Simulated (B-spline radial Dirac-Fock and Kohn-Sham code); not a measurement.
X-ray scattering factor of Fm⁴⁴⁺

System: Fm⁴⁴⁺, [Kr] 4d10 4f10.

Level of theory: Dirac-Fock orbitals of the configuration average with a finite nucleus; a B-spline atomic structure program. f₀ is the Fourier transform of the spherical electron density, S the Waller-Hartree incoherent function, and s = sin θ/λ.

```tsv
s (Å⁻¹)	f₀	S
0	56.000	0.000
0.03	55.980	0.014
0.04	55.964	0.026
0.05	55.944	0.040
0.07	55.890	0.078
0.09	55.819	0.129
0.11	55.730	0.193
0.14	55.563	0.311
0.18	55.281	0.512
0.23	54.833	0.829
0.3	54.036	1.389
0.38	52.897	2.183
0.49	50.978	3.500
0.62	48.277	5.315
0.79	44.253	7.945
1.01	38.688	11.471
1.29	31.879	15.736
1.64	24.897	20.421
2.09	18.995	25.534
2.67	15.030	31.056
3.41	12.162	36.482
4.35	9.150	41.135
5.54	6.484	44.975
```

f₀ starts at the number of electrons, 56, and has fallen to half at s ≈ 1.48 Å⁻¹. The sum of ⟨r²⟩ over the electrons is 3.039 bohr².

Values without a named source are computed, but for edge energies of neutral atoms, which are taken from tables.
